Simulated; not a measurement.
# Which isomer of C4H6Mg gives these data?

These gas-phase data were calculated for one isomer of C4H6Mg at B3LYP-D3(BJ)/def2-SVP (harmonic, unscaled wavenumbers; equilibrium rotational constants with average atomic masses):

* rotational constants: 21.85, 1.318, 1.263 GHz
* all wavenumbers above 1500 cm⁻¹: 3127, 3122, 3051, 3036, 3016, 2217, 1645

Candidates:

(1) `C1=C[CH2][Mg][CH2]1`, a singlet
(2) `CCC#[C][MgH]`, a singlet
(3) `C=C/C=[CH]\[MgH]`, a singlet

Question: Which structure fits?

Answer: Candidate (2). The band at 2217 cm⁻¹ lies where the C≡C stretch is expected; (1), (3) have no mode between 2050 and 2400 cm⁻¹.

The same quantities for all candidates:

|  | rotational constants (GHz) | wavenumbers above 1500 cm⁻¹ | E above the lowest, B3LYP-D3(BJ)/def2-SVP (kcal/mol) |
| --- | --- | --- | --- |
| (1) | 5.123, 4.732, 2.86 | 3216, 3215, 3157, 3140, 3109, 3105, 1529, 1521 | 0.0 |
| (2) | 21.85, 1.318, 1.263 | 3127, 3122, 3051, 3036, 3016, 2217, 1645 | 5.2 |
| (3) | 10.06, 1.97, 1.648 | 3237, 3139, 3094, 3073, 3063, 1695, 1621, 1596 | 7.0 |

Harmonic stretches to hydrogen usually lie a few per cent above observed fundamentals. Each candidate is one conformer. Programs: an electronic-structure code.

Run times: 6 timed runs behind this (inputs of 11 atoms) took 14 s to 2.8 min of wall time each (median 76 s), on 2 threads of Intel Xeon at 2.7 GHz. Launch command: `dft run input.yaml --threads 2 --pin off --max-ram 4350MiB --events-out events.jsonl --progress --plain --runs-dir runs`. The hosts were shared, and the program was a development build.
